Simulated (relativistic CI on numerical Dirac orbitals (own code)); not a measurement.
Calculated levels, Fl⁺

Method of calculation: Dirac-Coulomb-Breit CI, separate exchange-only KLI orbitals for each configuration, model QED (radiative potential, 1s self-energy scaled to tabulated hydrogen-like ionisation energies up to Z = 110 and extrapolated), valence Slater integrals scaled by 0.85, P86 correlation energy added to each configuration (own radial code, finite nucleus).

CI space (outside the closed core [Rn] 5f14 6d10): 7s²7p, 7s²7d, 7s²8s, 7s7p², 7s²8p, 7s²9s, 7s²8d, 7s²9p, 7s²6f, 7s²10s, 7s²7f, 7s²5g, 7s²9d, 7s²10p, 7s²8f, 7p³, 7s7p7d. Levels of other configurations are missing.

The lowest level is 7s²7p ²P°1/2, with 100 % of that term; Hund's rules for 7s²7p give ²P° with J = 1/2, in agreement.

| No. | Configuration | Term | J | E (eV) | % | Next component (%) | Lifetime (s) | jj configuration (%) |
| --- | --- | --- | --- | --- | --- | --- | --- | --- |
| 1 | 7s²7p | ²P° | 1/2 | 0.0000 | 100 |  |  | 7p1/2 (100) |
| 2 | 7s²7p | ²P° | 3/2 | 5.1492 | 99 | 1 7p³ ²P° | 1.35e-03 | 7p3/2 (99) |
| 3 | 7s7p² | ⁴P | 1/2 | 9.1346 | 67 | 22 ²S | 3.05e-09 | 7s 7p1/2^2 (87) |
| 4 | 7s²8s | ²S | 1/2 | 9.4683 | 95 | 3 7s7p² ⁴P | 7.16e-10 | 8s (95) |
| 5 | 7s²8p | ²P° | 1/2 | 11.2507 | 100 |  | 1.46e-08 | 8p1/2 (100) |
| 6 | 7s²7d | ²D | 3/2 | 11.4823 | 97 | 2 7s7p² ²D | 7.74e-10 | 7d3/2 (97) |
| 7 | 7s²7d | ²D | 5/2 | 11.5369 | 96 | 3 7s7p² ²D | 1.30e-09 | 7d5/2 (96) |
| 8 | 7s²8p | ²P° | 3/2 | 12.1551 | 100 |  | 5.91e-09 | 8p3/2 (100) |
| 9 | 7s7p² | ⁴P | 3/2 | 12.7876 | 90 | 7 ²D | 4.25e-09 | 7s 7p1/2 7p3/2 (96) |

Energies count from the lowest computed level; ° marks odd parity; lifetimes are radiative, by E1, M1, E2, M2, E3 decay to levels of this space only. Filled j subshells are mostly left out of the jj labels.

The mean weight of the leading LS term, summed over parents, in these 9 levels is 94 %, and that of the leading jj configuration (from the same eigenvectors) 97 %.

For a near-neutral ion this model can misplace configurations by up to about 10,000 cm⁻¹ (more where the count of f electrons changes) and terms by 10 to 25 % of their spread. Rates follow the energies as ν³ (E1, M1) or ν⁵ (E2), so they and the lifetimes can be off by large factors. The fine structure of a lone outer electron comes out too small, for d and f at times inverted, and misplaced configurations move strength between like terms.

Time and hardware: the calculation behind this took 3.4 s (wall time) on one thread (processor not recorded).
